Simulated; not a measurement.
Reaction (redistribution): `C[Se][AlH][OH]` + `C[N](C)[Zr]([F])([F])[I]` → `C[Se][Zr]([F])([F])[N](C)C` + `[OH][AlH][I]`

Gas-phase electronic energies from the program, PBE0-D4/def2-TZVP geometries. CCSD(T)/CBS is the MP2 limit (def2-TZVPP, def2-QZVPP) plus CCSD(T) − MP2 in def2-TZVPP, frozen cores. DFT in def2-TZVPP. B3LYP here is the variant with VWN-RPA as its local correlation; programs differ in this. Elements past krypton have def2 core potentials. For I, Se, Zr outer-core shells are correlated without core-valence functions, which leaves a few kJ/mol of doubt a bond. Scalar relativity is left out up to krypton. One conformer a species, not always the lowest.

| level | ΔE (kcal/mol) |
| --- | --- |
| PBE0-D4 | 5.7 |
| B2PLYP | 6.2 |
| r2SCAN | 6.1 |
| PBE0 | 6.4 |
| B3LYP | 6.3 |
| MP2/def2-TZVPP | 5.8 |
| CCSD(T)/def2-TZVPP | 5.5 |
| CCSD/CBS(def2) | 5.7 |

What does CCSD(T)/CBS give? (Estimate.)

Computed: +5.6 kcal/mol. The listed levels differ from it by 0.1, 0.6, 0.5, 0.8, 0.7, 0.2, -0.1, 0.1 kcal/mol.

Largest T1 diagnostic among the species: 0.015.

The D4 term adds −1.0 kcal/mol with B3LYP and −0.7 kcal/mol with PBE0; it sums over pairs of atoms, weighted by their polarisabilities, and B3LYP, whose exchange is more repulsive, gets the larger term. In def2-TZVPP, CCSD(T) changes the Hartree–Fock value by −1.6 kcal/mol (the triples alone add −0.2 kcal/mol) and MP2 changes it by −1.3 kcal/mol.

CCSD(T)/CBS has its own doubt, a few kJ/mol and more with outer-core shells, so smaller differences from it don't rank the levels.

Wall times of runs on species here (5 to 17 atoms): PBE0-D4/def2-TZVPP single point (4 runs), 1.6 to 6.5 s each on 2 to 4 threads, plus one NVIDIA H100 GPU for 2 of the runs; PBE0-D4/def2-TZVP vibrational analysis (2 runs), 38 s to 3.8 min each on 2 threads, plus one NVIDIA H100 GPU for one of the runs. They ran on various AMD EPYC, Arm Neoverse and Intel Xeon processors. The hosts and some GPUs were shared, and the program was a development build.
